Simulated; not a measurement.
Reactions of `S[CH2][Al]([SH])[Cl]`.

Calculated with an electronic-structure code (gas phase, PBE0-D4/def2-TZVP geometries, no zero-point term in ΔE). CCSD(T)/CBS is the MP2 limit (def2-TZVPP, def2-QZVPP) plus CCSD(T) − MP2 in def2-TZVPP, frozen cores. This one scheme is used for every species. Functionals use def2-TZVPP. For Br outer-core shells are correlated without core-valence functions, which leaves a few kJ/mol of doubt a bond. Scalar relativity is left out up to krypton. Each species was taken in one conformer, which may not be the lowest. Close contacts that the SMILES don't draw, and that count in the energies: Al···S 2.54 Å in `S[CH2][Al]([SH])[Cl]`.

```csv
reaction,CCSD(T)/CBS(def2) (eV)
`S[CH2][Al]([SH])[Cl]` + `C[SiH](F)S` → `[F][Al]([SH])[Cl]` + `C[SiH](S)CS`,-0.27
`S[CH2][Al]([SH])[Cl]` + `C[SiH](F)S` → `[SH][Al]([SH])[Cl]` + `C[SiH](F)CS`,?
`S[CH2][Al]([SH])[Cl]` + HCl → `[SH][Al]([Cl])[Cl]` + CH₃SH,-1.52
`S[CH2][Al]([SH])[Cl]` + NH₃ → `[NH2][Al]([SH])[Cl]` + CH₃SH,?
`S[CH2][Al]([SH])[Cl]` + H₂ → `[CH3][Al]([SH])[Cl]` + H₂S,-0.74
`S[CH2][Al]([SH])[Cl]` + `COBO[SiH3]` → `[SiH3][O][Al]([SH])[Cl]` + `COBCS`,?
`S[CH2][Al]([SH])[Cl]` + H₂O → `[OH][Al]([SH])[Cl]` + CH₃SH,-1.26
`S[CH2][Al]([SH])[Cl]` + H–F → `[F][Al]([SH])[Cl]` + CH₃SH,-1.71
`S[CH2][Al]([SH])[Cl]` + HBr → `[SH][Al]([Cl])[Br]` + CH₃SH,-1.54
`S[CH2][Al]([SH])[Cl]` + `C[SiH](N)Cl` → `[SH][Al]([Cl])[Cl]` + `C[SiH](N)CS`,-0.36
```

(1) Fill in the missing values. (An estimate is asked.)

Largest T1 diagnostic: 0.013, for `COBCS`.

Answers

(1) The program gave: `S[CH2][Al]([SH])[Cl]` + `C[SiH](F)S` → `[SH][Al]([SH])[Cl]` + `C[SiH](F)CS`: -0.40 eV; `S[CH2][Al]([SH])[Cl]` + NH₃ → `[NH2][Al]([SH])[Cl]` + CH₃SH: -0.81 eV; `S[CH2][Al]([SH])[Cl]` + `COBO[SiH3]` → `[SiH3][O][Al]([SH])[Cl]` + `COBCS`: -0.21 eV.

Wall-clock times of runs on species here (2 to 14 atoms): PBE0-D4/def2-TZVPP single point (24 runs), 0.05 to 8.6 s each on 2 to 4 threads; PBE0-D4/def2-TZVP vibrational analysis (20 runs), 0.15 s to 3.2 min each on 2 to 4 threads, plus one NVIDIA H100 GPU for one of the runs. They ran on various AMD EPYC, Arm Neoverse and Intel Xeon processors (where recorded). Some hosts and some GPUs were shared with other jobs. The program was a development build.
